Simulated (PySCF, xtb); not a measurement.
One start, two levels: BH3N (intended: SMILES [BH]N), torsions set: H3-B1-N2-H4 = 120 deg.

```xyz
5

B      0.4507     0.5078    -0.6655
N      0.0497    -0.3571     0.3220
H     -0.2860     1.2940    -1.1283
H      0.0669    -1.3692     0.2405
H     -0.2814    -0.0755     1.2311
```
Charge 0, spin multiplicity 2.

With GFN2-xTB (xtb) the first stationary point (minimum) lies 12.1 kcal/mol below the start; the intended bonds are there; point group Cs.

Q: What does PBE-D3(BJ)/def2-SVP, unrestricted, density fitting as run in PySCF give from the same start?

A: The same connectivity: the first stationary point (minimum) lies 17.6 kcal/mol below the start; the intended bonds are there; point group Cs.
Bond lengths (Å): B1–N2 1.384, B1–H3 1.216, N2–H4 1.022, N2–H5 1.027; angles (°): N2–B1–H3 125.3, B1–N2–H4 123.4, B1–N2–H5 124.0, H4–N2–H5 112.6. GFN2-xTB: This xTB method has no spin polarisation; the multiplicity only sets the occupations.
PBE-D3(BJ): <S²> = 0.75. Bonds are judged by distance (1.2 times the sum of covalent radii, 1.32 for bridging hydrogen, 1.5 where pieces are held stiffly; atoms across a flat four-ring of two O, N, S or halogen bridges, and doubly bridged s-block atoms, are not joined).
